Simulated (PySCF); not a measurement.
Job file and geometry (Å, from GFN2-xTB) of an NMR shielding run on `NCC[CH2][GeH3]`, C$_{3}$H$_{11}$GeN, GIAO PBE0/pcSseg-1 NMR shielding, non-relativistic, gas phase in PySCF 2.14.0, density-fitted response routines; density fitting, a coarse starting grid and PySCF grid level 2 are the driver's defaults:

```
$ OMP_NUM_THREADS=1 python probes_run.py task.json out

{"job": {"kind": "nmr", "xc": "PBE0", "basis": "pcSseg-1"}, "charge": 0, "multiplicity": 1}
N     -2.811384    -0.386595    -0.280532
C     -1.444946    -0.866603    -0.371976
C     -0.372632     0.154274     0.033898
C      1.035288    -0.402271    -0.133179
Ge     2.428584     0.881815     0.415081
H     -2.942488     0.416778    -0.886930
H     -3.014575    -0.089894     0.668631
H     -1.363735    -1.751389     0.266548
H     -1.275152    -1.180770    -1.406214
H     -0.532110     0.445847     1.077241
H     -0.485588     1.053787    -0.580278
H      1.195093    -0.681455    -1.176713
H      1.140048    -1.316390     0.455193
H      3.802638     0.363438     0.136363
H      2.349586     1.183011     1.877858
H      2.283774     2.185362    -0.303952
```

Problem. What does the program print?

Solution. 
```
coarse grid: 55272 points
cycle   1  E = -2251.8849676160  dE = -4.087e-01  |g| = 9.119e-01  |ddm| = 3.440e+00
cycle   2  E = -2251.8559764000  dE =  2.899e-02  |g| = 9.347e-01  |ddm| = 1.047e+00
cycle   3  E = -2251.9585708165  dE = -1.026e-01  |g| = 8.917e-02  |ddm| = 6.451e-01
cycle   4  E = -2251.9600544303  dE = -1.484e-03  |g| = 2.345e-02  |ddm| = 8.759e-02
cycle   5  E = -2251.9601736842  dE = -1.193e-04  |g| = 5.371e-03  |ddm| = 2.191e-02
cycle   6  E = -2251.9601796120  dE = -5.928e-06  |g| = 9.779e-04  |ddm| = 5.674e-03
final grid: 116752 points
cycle   7  E = -2251.9601760951  dE =  7.973e-08  |g| = 1.217e-03  |ddm| = 2.427e-03
cycle   8  E = -2251.9601758129  dE =  2.823e-07  |g| = 1.660e-03  |ddm| = 2.516e-03
cycle   9  E = -2251.9601764351  dE = -6.222e-07  |g| = 6.892e-05  |ddm| = 1.437e-03
cycle  10  E = -2251.9601764362  dE = -1.164e-09  |g| = 2.060e-05  |ddm| = 8.213e-05
cycle  11  E = -2251.9601764363  dE = -7.276e-11  |g| = 1.061e-06  |ddm| = 1.464e-05
converged SCF energy = -2251.9601764363

GIAO shielding tensors (ppm)
atom      isotropic    diamagn.    paramagn.     s11        s22        s33       span
  0 N      223.073     315.931     -92.857    197.842    224.301    247.076     49.234
  1 C      133.789     244.817    -111.027    103.311    134.923    163.134     59.822
  2 C      145.867     250.677    -104.810    122.739    139.886    174.977     52.238
  3 C      177.303     250.946     -73.643    168.116    171.854    191.939     23.823
  4 Ge    1563.153    2754.599   -1191.446   1486.913   1506.396   1696.151    209.238
  5 H       31.111      31.588      -0.477     24.894     28.904     39.535     14.641
  6 H       31.132      31.587      -0.456     24.893     28.966     39.536     14.643
  7 H       28.964      30.417      -1.453     23.659     30.395     32.837      9.179
  8 H       29.013      30.474      -1.462     23.669     30.598     32.771      9.103
  9 H       30.373      33.958      -3.586     25.680     31.721     33.717      8.037
 10 H       30.432      34.010      -3.577     25.707     31.676     33.914      8.207
 11 H       30.914      31.932      -1.018     25.251     30.458     37.034     11.783
 12 H       30.923      31.911      -0.988     25.322     30.479     36.968     11.646
 13 H       28.155      28.518      -0.362     21.407     22.566     40.493     19.086
 14 H       28.326      29.113      -0.787     21.811     23.393     39.776     17.965
 15 H       28.361      29.151      -0.790     21.818     23.580     39.685     17.866
```

Relativistic effects, spin–orbit coupling among them, are left out; they matter for Ge and for the light atoms bonded to it.

Size and cost of the density-fitted run: 164 basis functions, 21 s wall time on 1 thread of an Arm Neoverse V1, shared host; peak memory 0.82 GiB.
